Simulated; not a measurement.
Reaction (formal exchange of groups at a B–N bond): `[SiH3]N([SiH3])BCl` + `C=C(N)O` → `C=C(O)BCl` + `NN([SiH3])[SiH3]`

Isolated molecules relaxed with PBE0-D4/def2-TZVP; ΔE leaves out vibrations. CCSD(T)/CBS is the MP2 limit (def2-TZVPP, def2-QZVPP) plus CCSD(T) − MP2 in def2-TZVPP, frozen cores. DFT in def2-TZVPP. One conformer a species, not always the lowest.

Problem. Is it downhill or uphill in electronic energy at CCSD(T)/CBS, and by how much? (Best estimate.)

Solution. The calculation gave: Uphill: ΔE = +60.9 kcal/mol.

Problem. What do these levels give: PBE-D4, r2SCAN-D4, r2SCANh-D4, BHLYP-D4, ωB97X-V, PBE, BLYP, MP2/def2-SVP, SCS-MP2/def2-TZVPP, CCSD/def2-TZVPP, CCSD(T)/def2-TZVPP, MP2/CBS(def2)? (Estimate.)

Solution. The program gave: PBE-D4 58.5, r2SCAN-D4 61.9, r2SCANh-D4 62.5, BHLYP-D4 62.2, ωB97X-V 60.3, PBE 58.0, BLYP 56.0, MP2/def2-SVP 63.5, SCS-MP2/def2-TZVPP 61.2, CCSD/def2-TZVPP 60.8, CCSD(T)/def2-TZVPP 60.4, MP2/CBS(def2) 63.6 kcal/mol.

Problem. What do rigid-rotor, harmonic-oscillator terms from PBE0-D4/def2-TZVP frequencies (298.15 K, 1 bar) make of the CCSD(T)/CBS value? (Best estimate.)

Solution. The program gave: ΔZPE = -0.6 kcal/mol, ΔH = +60.4 kcal/mol, ΔS = 10 J/(mol·K), ΔG = +59.7 kcal/mol.

Largest T1 diagnostic among the species: 0.013.

The D4 term adds +0.9 kcal/mol with B3LYP and +0.5 kcal/mol with PBE0; it sums over pairs of atoms, weighted by their polarisabilities, and B3LYP, whose exchange is more repulsive, gets the larger term. From r2SCAN to r2SCAN0 (25 % exact exchange), in def2-TZVPP and without D4, ΔE moves by +1.5 kcal/mol.

B3LYP here is the variant with VWN-RPA as its local correlation; programs differ in this.

Wall times of runs on species here (9 to 12 atoms): PBE-D4/def2-TZVPP single point (4 runs), 1.8 to 4 s each; CCSD(T)/def2-SVP single point (4 runs), 2.5 to 4.7 s each; MP2/def2-QZVPP single point (4 runs), 16 to 30 s each; PBE0-D4/def2-TZVP vibrational analysis (4 runs), 92 s to 2.6 min each. They ran on 2 to 4 threads of various Arm Neoverse and Intel Xeon processors. The hosts were shared with other jobs. The program was a development build.
